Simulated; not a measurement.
MgC2N2⁺, that is Mg(CN)2 with one electron fewer. The state is a doublet with charge 1. Geometry PBE0-D4/def2-SVP, that of the neutral singlet.

```csv
atom,x (Å),y (Å),z (Å)
Mg1,0.0030,0.0061,-0.0025
C2,-1.5738,1.0749,0.7066
N3,-2.4794,1.6828,1.1104
C4,1.5755,-1.0714,-0.7081
N5,2.4748,-1.6923,-1.1064
```

**Question.** Estimate the α-spin orbital energies around the gap (eV) with PBE-D4/def2-TZVP, r2SCAN-D4/def2-TZVP, PBE0-D4/def2-TZVP.

**Answer.** 
```tsv
orbital	PBE-D4/def2-TZVP	r2SCAN-D4/def2-TZVP	PBE0-D4/def2-TZVP
HOMO−5	-15.33	-15.85	-17.06
HOMO−4	-15.01	-15.53	-16.83
HOMO−3	-14.61	-14.90	-16.19
HOMO−2	-14.61	-14.90	-16.12
HOMO−1	-14.59	-14.88	-16.09
HOMO	-14.59	-14.88	-16.06
LUMO	-7.92	-7.59	-7.14
LUMO+1	-7.92	-7.59	-7.02
LUMO+2	-7.36	-6.59	-6.56
LUMO+3	-6.80	-6.58	-5.84
LUMO+4	-6.80	-6.57	-5.65
LUMO+5	-4.04	-3.33	-3.13
β HOMO	-14.27	-14.35	-14.60
β LUMO	-14.00	-14.08	-13.76
```

Timing: 3 timed runs behind this (inputs of 5 atoms) took 3.1 to 17 s of wall time each, on 4 threads of AMD EPYC 7B13. The hosts were shared with other jobs. The program was a development build.
